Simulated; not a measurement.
The cluster Al4N4. The state is a triplet with charge 0. Geometry PBE-D4/def2-SVP, that of the charge +1 doublet; atoms count from 1.

```xyz
8

Al   -2.5705    0.1852   -0.6720
Al   -0.2161    1.2763    2.1876
Al   -0.2471   -0.3634   -2.6235
Al    2.2645   -1.1404    0.2081
N    -0.9759    0.6659    0.3484
N     0.1677    0.0089    0.1964
N     0.5402   -0.6943   -0.8667
N     1.0371    0.0618    1.2216
```

At PBE0-D4/def2-TZVP a singlet of charge 0 lies 0.97 eV below the triplet at the same geometry. Another isomer (doublet) lies 0.49 eV lower at r2SCAN-D4/def2-TZVP; other spin states weren't run for this one.

Estimate the Mulliken populations from the PBE0/def2-TZVP orbitals of the program.


```tsv
atom	charge (e)	spin (α − β)
Al1	0.15	0.16
Al2	0.24	0.54
Al3	0.15	0.16
Al4	0.24	0.55
N5	-0.42	0.08
N6	0.47	0.25
N7	-0.42	0.08
N8	-0.40	0.18
```
Mulliken values and Mayer orders depend strongly on the basis.

Where does the spin sit?

Summed by element: Al 1.41, N 0.59, of 2 unpaired in all. Largest on single atoms: Al4 0.55, Al2 0.54, N6 0.25.

And the Mayer bond orders between bonded heavy atoms (over 0.3)?

Al1–N5 0.92 (1.95 Å); Al2–N5 0.66 (2.08 Å); Al2–N8 0.83 (1.99 Å); Al3–N7 0.92 (1.95 Å); Al4–N7 0.67 (2.08 Å); Al4–N8 0.83 (1.99 Å); N5–N6 1.06 (1.33 Å); N6–N7 1.06 (1.33 Å); N6–N8 1.00 (1.35 Å). Values over 0.3 also appear between atoms too far apart for a bond (Al1–Al3 0.42 at 3.08 Å; Al2–Al4 0.37 at 3.99 Å); they arise where an orbital or an unpaired electron spreads over both atoms.
